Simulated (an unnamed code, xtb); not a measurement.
**C4H8FNS: 7 structures ranked**

7 gas-phase structures of C4H8FNS, from a drawn sample of its isomers (lower ones may exist). Each was relaxed with GFN2-xTB; where two conformers were screened, the lower at r2SCAN-D4/def2-SVP is listed:

A. `[H]/N=C\CCSCF`, a singlet
B. `[H]/N=C(\C)CSCF`, a singlet
C. `[H]/N=C/CCSCF`, a singlet
D. `CC[C@H](F)C(N)=S`, a singlet
E. `NC[C@@H]1[C@H](F)[C@H]1S`, a singlet
F. `NC(=S)CCCF`, a singlet
G. `FC/C=N/CCS`, a singlet

Problem. Estimate their order in r2SCAN-D4/def2-SVP energy at these geometries, lowest first.

Solution. Calculated order at r2SCAN-D4/def2-SVP: D (0.000), F (0.180), B (1.131), C (1.366), G (1.489), A (1.521), E (1.712) eV. Less than 1 kcal/mol parts G and A, so the order within that pair means little.

Energies above the lowest of each column, in eV; the last columns are at PBE0-D3(BJ)/def2-SVP geometries and were run for some of them only (a dash: not run or not comparable):

```
structure  GFN2-xTB  HF/STO-3G  r2SCAN-D4/def2-SVP  PBE0-D3(BJ)/def2-SVP  CCSD(T)/def2-SVP + ΔMP2/def2-TZVPP
        D     0.000      0.112               0.000                 0.000                               0.000
        F     0.021      0.234               0.180                 0.159                               0.114
        B     0.812      0.000               1.131                 1.062                               0.749
        C     1.131      0.298               1.366                     –                                   –
        G     0.805      0.399               1.489                     –                                   –
        A     1.162      0.206               1.521                     –                                   –
        E     1.103      0.509               1.712                     –                                   –
```

CCSD(T)/def2-SVP + ΔMP2/def2-TZVPP puts D lowest of those it was run on; HF/STO-3G picks B. Some further structures that were screened fall inside this span and aren't listed. Flexible structures stand in one conformer each, not always the lowest. Frequencies (GFN2-xTB) were run for B, D, F alone. The ΔMP2 step shifts differences by up to 0.165 eV, which makes them less sure. ΔMP2 is the change of the MP2 energy from the smaller to the larger basis.

Over these structures GFN2-xTB departs from r2SCAN-D4/def2-SVP by 0.182 eV on average once a common shift is removed. The r2SCAN-D4/def2-SVP energy: about 1.9 s on a shared host (unnamed code).

Hardware used for the timed runs behind this: 4 threads of Arm Neoverse V1. The machines were shared, and the unnamed code was a development build.
